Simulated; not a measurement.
Values are calculated unless marked as measured or tabulated.
All-electron atom: Mo2+ in [Kr] 4d3.75 4f0.25 (fractional occupations, a model configuration). Level of theory: scalar-relativistic Kohn-Sham, Wu-Cohen GGA, spin-polarised, spherical densities, point nucleus; open shells are filled with parallel spins first (spin-orbit coupling, left out, can overturn this in heavy ions) (a radial shooting solver on a logarithmic mesh with Libxc functionals).

Normalised radial functions P(r) = r R(r), r in bohr:

r	4p up	4d down
0.001191	0.0007	0.0000
0.001627	0.0012	0.0000
0.002205	0.0020	0.0000
0.003012	0.0035	0.0000
0.004115	0.0061	0.0000
0.005578	0.0106	0.0001
0.00762	0.0183	0.0002
0.01041	0.0314	0.0005
0.01422	0.0530	0.0013
0.01927	0.0858	0.0030
0.02633	0.1353	0.0068
0.03597	0.2016	0.0151
0.04875	0.2749	0.0315
0.0666	0.3345	0.0636
0.09099	0.3311	0.1193
0.1233	0.2117	0.2005
0.1685	-0.0517	0.3009
0.2302	-0.3727	0.3788
0.3144	-0.5373	0.3652
0.4261	-0.3406	0.2020
0.5822	0.2133	-0.1190
0.7953	0.7996	-0.4956
1.078	1.0260	-0.7583
1.473	0.8102	-0.8022
2.012	0.4138	-0.6359
2.726	0.1350	-0.3911
3.725	0.0236	-0.1682
5.089	0.0019	-0.0449
6.952	0.0001	-0.0061
9.421	0.0000	-0.0004
12.87	0.0000	0.0000
17.58	0.0000	0.0000

4p up: eigenvalue -59.693 eV, 2 radial nodes at r = 0.160, 0.524 bohr, <r> = 1.23 bohr, 90 % of the charge inside 1.82 bohr. 4d down (empty): eigenvalue -20.609 eV, 1 radial node at r = 0.525 bohr, <r> = 1.69 bohr, 90 % of the charge inside 2.67 bohr.

Time and hardware: the calculation behind this took 0.2 s of wall time on one thread (processor not recorded).
